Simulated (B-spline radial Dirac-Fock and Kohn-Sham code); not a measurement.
## Muonic X-ray lines of ¹³⁸Ba

Nucleus: ¹³⁸Ba, uniformly charged sphere, rms radius 4.8378 fm (measured, Angeli and Marinova 2013).

The run's input, task.json:

```json
{"items": [{
  "Z": 56,
  "q": 0,
  "cfg": [[1, 0, 2], [2, 0, 2], [2, 1, 6], [3, 0, 2], [3, 1, 6], [3, 2, 10], [4, 0, 2], [4, 1, 6], [4, 2, 10], [5, 0, 2], [5, 1, 6], [6, 0, 2]],
  "A": 138,
  "rrms": 4.8378,
  "do": "muonic",
  "nuclei": [[138, 137.905247, 4.8378, "measured", "sphere"]]
}]}
```

Run with: `python xray2_run.py task.json out`

Method: the Dirac equation of a negative muon with reduced mass in the field of a spherical finite nucleus, with the Uehling potential to all orders; nuclear polarisation, deformation, hyperfine structure, self-energy, higher-order vacuum polarisation, relativistic recoil and electron screening are left out. Computed with a radial B-spline solver.

```csv
transition,energy (keV),"point nucleus, no QED (keV)"
2p3/2 → 1s1/2,3972,6990
2p1/2 → 1s1/2,3906,6887
3p3/2 → 1s1/2,5198,8224
3d5/2 → 2p3/2,1228,1243
3d3/2 → 2p1/2,1284,1337
4f7/2 → 3d5/2,433.9,431.6
4f5/2 → 3d3/2,441.4,439.1
5g9/2 → 4f7/2,199.9,199.2
6h11/2 → 5g9/2,108.3,108.0
```

The 2p fine-structure splitting is 65.60 keV, and 2s lies 409.4 keV above 2p1/2.
